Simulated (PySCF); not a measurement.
PySCF input (HF/def2-TZVPD):

```python
from pyscf import gto, scf, dft

mol = gto.M(
    atom='''
    I    -1.85979164    0.09530544    0.01461599
    C    -0.00420179   -1.24815986    0.21982951
    I     1.86058508    0.07601455   -0.02380418
    H    -0.01684171   -1.59100025   -0.83200298
    ''',
    basis='def2-tzvpd',
    ecp='def2-tzvp',
    charge=-1,
    spin=0,
    verbose=4,
)

mf = scf.RHF(mol).density_fit(auxbasis='def2-universal-jkfit')
mf.conv_tol = 1e-9
mf.max_cycle = 100
mf.max_memory = 1500
mf.kernel()
if not mf.converged:
    mf = mf.newton()
    mf.kernel(mf.make_rdm1())
mf.analyze()
```

Output:

```
ECP def2-tzvp not found for  C
ECP def2-tzvp not found for  H
PySCF version 2.14.0

[INPUT] verbose = 4
[INPUT] num. atoms = 4
[INPUT] num. electrons = 58
[INPUT] charge = -1
[INPUT] spin (= nelec alpha-beta = 2S) = 0
[INPUT] symmetry False subgroup None
[INPUT] Mole.unit = angstrom
[INPUT] Symbol           X                Y                Z      unit          X                Y                Z       unit  Magmom
[INPUT]  1 I     -1.859791640000   0.095305440000   0.014615990000 AA   -3.514496848356   0.180101179781   0.027620218139 Bohr   0.0
[INPUT]  2 C     -0.004201790000  -1.248159860000   0.219829510000 AA   -0.007940232333  -2.358680295075   0.415417567997 Bohr   0.0
[INPUT]  3 I      1.860585080000   0.076014550000  -0.023804180000 AA    3.515996232652   0.143646680982  -0.044983380820 Bohr   0.0
[INPUT]  4 H     -0.016841710000  -1.591000250000  -0.832002980000 AA   -0.031826219369  -3.006554736615  -1.572257767022 Bohr   0.0

nuclear repulsion = 170.815447334804
number of shells = 56
number of NR pGTOs = 271
number of NR cGTOs = 164
basis = def2-tzvpd
ecp = def2-tzvp

******** <class 'pyscf.df.df_jk.DFRHF'> ********
method = DFRHF
initial guess = minao
damping factor = 0
level_shift factor = 0
DIIS = <class 'pyscf.scf.diis.CDIIS'>
diis_start_cycle = 1
diis_space = 8
diis_damp = 0
SCF conv_tol = 1e-09
SCF conv_tol_grad = None
SCF max_cycles = 100
direct_scf = False
Set gradient conv threshold to 3.16228e-05
Initial guess from minao.
******** <class 'pyscf.df.df.DF'> ********
auxbasis = def2-universal-jkfit
init E= -544.990060355774
  HOMO = -0.906137351191846  LUMO = -0.728829082556437  gap/eV = 4.82480
cycle= 1 E= -629.391132377661  delta_E= -84.4  |g|= 4.01  |ddm|= 28.1
  HOMO = 0.111303734650569  LUMO = 0.14562223936851  gap/eV = 0.93385
cycle= 2 E= -630.519069990488  delta_E= -1.13  |g|= 2.56  |ddm|= 8.68
  HOMO = -0.101046191870749  LUMO = 0.120120235744177  gap/eV = 6.01825
cycle= 3 E= -631.684689074092  delta_E= -1.17  |g|= 0.471  |ddm|= 3.98
  HOMO = -0.160792031363126  LUMO = 0.136875975802353  gap/eV = 8.09996
cycle= 4 E= -631.740499008024  delta_E= -0.0558  |g|= 0.253  |ddm|= 0.782
  HOMO = -0.135263343782388  LUMO = 0.139206123041816  gap/eV = 7.46869
cycle= 5 E= -631.755083753598  delta_E= -0.0146  |g|= 0.0515  |ddm|= 0.233
  HOMO = -0.138383347638413  LUMO = 0.139798242963589  gap/eV = 7.56971
cycle= 6 E= -631.756904151129  delta_E= -0.00182  |g|= 0.0274  |ddm|= 0.112
  HOMO = -0.139750400577414  LUMO = 0.139610622904642  gap/eV = 7.60180
cycle= 7 E= -631.757775512037  delta_E= -0.000871  |g|= 0.0143  |ddm|= 0.075
  HOMO = -0.141209108734689  LUMO = 0.139415378709013  gap/eV = 7.63618
cycle= 8 E= -631.758187266652  delta_E= -0.000412  |g|= 0.00714  |ddm|= 0.0604
  HOMO = -0.141012249018125  LUMO = 0.139289420660782  gap/eV = 7.62740
cycle= 9 E= -631.75829137903  delta_E= -0.000104  |g|= 0.00204  |ddm|= 0.04
[...]
cycle= 14 E= -631.758299150458  delta_E= -4.67e-10  |g|= 1.08e-05  |ddm|= 6.28e-05
  HOMO = -0.141374274204628  LUMO = 0.139269117432764  gap/eV = 7.63670
Extra cycle  E= -631.758299150522  delta_E= -6.39e-11  |g|= 6.58e-06  |ddm|= 2.32e-05
converged SCF energy = -631.758299150522
**** SCF Summaries ****
Total Energy =                        -631.758299150521680
Nuclear Repulsion Energy =             170.815447334804190
One-electron Energy =                -1438.871182513883696
Two-electron Energy =                  636.297436028557854
Two-electron Coulomb Energy =          684.295767462012577
DFT Exchange-Correlation Energy =      -47.998331433454723
HOMO-LUMO gap [eV] =                     7.636695663807116
**** MO energy ****
MO #1   energy= -11.1438032780161  occ= 2
MO #2   energy= -7.54851636260563  occ= 2
MO #3   energy= -7.5485150101      occ= 2
MO #4   energy= -5.40026669996836  occ= 2
MO #5   energy= -5.40026445071046  occ= 2
MO #6   energy= -5.39508252012845  occ= 2
MO #7   energy= -5.39508029751092  occ= 2
MO #8   energy= -5.39472896954531  occ= 2
MO #9   energy= -5.39472709408245  occ= 2
MO #10  energy= -2.0953806244011   occ= 2
MO #11  energy= -2.09527658642675  occ= 2
MO #12  energy= -2.09298415247111  occ= 2
MO #13  energy= -2.0929387742442   occ= 2
MO #14  energy= -2.09265430153085  occ= 2
MO #15  energy= -2.0926353092085   occ= 2
MO #16  energy= -2.08671983361075  occ= 2
MO #17  energy= -2.08671946171666  occ= 2
MO #18  energy= -2.08671255020375  occ= 2
MO #19  energy= -2.08671180822962  occ= 2
MO #20  energy= -0.777255844245641 occ= 2
MO #21  energy= -0.692799123334115 occ= 2
MO #22  energy= -0.608569999346161 occ= 2
MO #23  energy= -0.332530491869274 occ= 2
MO #24  energy= -0.255793551917009 occ= 2
MO #25  energy= -0.24077217390705  occ= 2
MO #26  energy= -0.194553823908951 occ= 2
MO #27  energy= -0.191075223476183 occ= 2
MO #28  energy= -0.173727177411283 occ= 2
MO #29  energy= -0.141374274204628 occ= 2
MO #30  energy= 0.139269117432764  occ= 0
MO #31  energy= 0.143278628546262  occ= 0
MO #32  energy= 0.165113181050604  occ= 0
MO #33  energy= 0.169564388324425  occ= 0
MO #34  energy= 0.171151339083523  occ= 0
MO #35  energy= 0.174775698292736  occ= 0
MO #36  energy= 0.213217725913902  occ= 0
MO #37  energy= 0.242059247770039  occ= 0
MO #38  energy= 0.267338883592036  occ= 0
MO #39  energy= 0.297620031755102  occ= 0
MO #40  energy= 0.302813738887875  occ= 0
MO #41  energy= 0.306300494355341  occ= 0
MO #42  energy= 0.308567447069133  occ= 0
MO #43  energy= 0.324442647616079  occ= 0
MO #44  energy= 0.329908176306449  occ= 0
MO #45  energy= 0.336980811623054  occ= 0
MO #46  energy= 0.351603074048865  occ= 0
MO #47  energy= 0.353255843050066  occ= 0
MO #48  energy= 0.375118685060281  occ= 0
MO #49  energy= 0.376915290592014  occ= 0
MO #50  energy= 0.385708212076624  occ= 0
MO #51  energy= 0.399301518728761  occ= 0
MO #52  energy= 0.437140601000133  occ= 0
MO #53  energy= 0.442881687299673  occ= 0
MO #54  energy= 0.467116457708867  occ= 0
MO #55  energy= 0.502426027754614  occ= 0
MO #56  energy= 0.511773030050556  occ= 0
MO #57  energy= 0.522711570193588  occ= 0
MO #58  energy= 0.549581091660728  occ= 0
MO #59  energy= 0.551612581156076  occ= 0
MO #60  energy= 0.570701273990793  occ= 0
MO #61  energy= 0.57819080876898   occ= 0
MO #62  energy= 0.593781300841268  occ= 0
MO #63  energy= 0.611526659587741  occ= 0
MO #64  energy= 0.614849508639133  occ= 0
MO #65  energy= 0.65402997139731   occ= 0
MO #66  energy= 0.656904039767753  occ= 0
MO #67  energy= 0.671377032592739  occ= 0
MO #68  energy= 0.677999464680896  occ= 0
MO #69  energy= 0.688255816643159  occ= 0
MO #70  energy= 0.692181263006602  occ= 0
MO #71  energy= 0.709360583066329  occ= 0
MO #72  energy= 0.711053609793024  occ= 0
MO #73  energy= 0.723199357856453  occ= 0
MO #74  energy= 0.765314233502658  occ= 0
MO #75  energy= 0.772753293848723  occ= 0
MO #76  energy= 0.774664050981993  occ= 0
MO #77  energy= 0.894271091421486  occ= 0
MO #78  energy= 0.89950376438286   occ= 0
MO #79  energy= 0.904797726486769  occ= 0
MO #80  energy= 0.999939531019296  occ= 0
MO #81  energy= 1.09578317486191   occ= 0
MO #82  energy= 1.12210714584033   occ= 0
MO #83  energy= 1.15521435678357   occ= 0
MO #84  energy= 1.1673516696904    occ= 0
MO #85  energy= 1.23882345315134   occ= 0
MO #86  energy= 1.28766560790215   occ= 0
MO #87  energy= 1.29929754425409   occ= 0
MO #88  energy= 1.31466816257809   occ= 0
MO #89  energy= 1.31711958877912   occ= 0
MO #90  energy= 1.32146339237629   occ= 0
MO #91  energy= 1.32216171417634   occ= 0
MO #92  energy= 1.32404442189318   occ= 0
MO #93  energy= 1.32869473775635   occ= 0
MO #94  energy= 1.34523096202224   occ= 0
MO #95  energy= 1.36063674867158   occ= 0
MO #96  energy= 1.39279324231584   occ= 0
MO #97  energy= 1.44627845999898   occ= 0
MO #98  energy= 1.48905635155051   occ= 0
MO #99  energy= 1.54334173300062   occ= 0
MO #100 energy= 1.57558562669345   occ= 0
MO #101 energy= 1.62601342421058   occ= 0
MO #102 energy= 1.67166054679679   occ= 0
MO #103 energy= 1.68445169556785   occ= 0
MO #104 energy= 1.71771648212758   occ= 0
MO #105 energy= 1.72607379242104   occ= 0
MO #106 energy= 1.91271066179352   occ= 0
MO #107 energy= 1.94369509151342   occ= 0
```
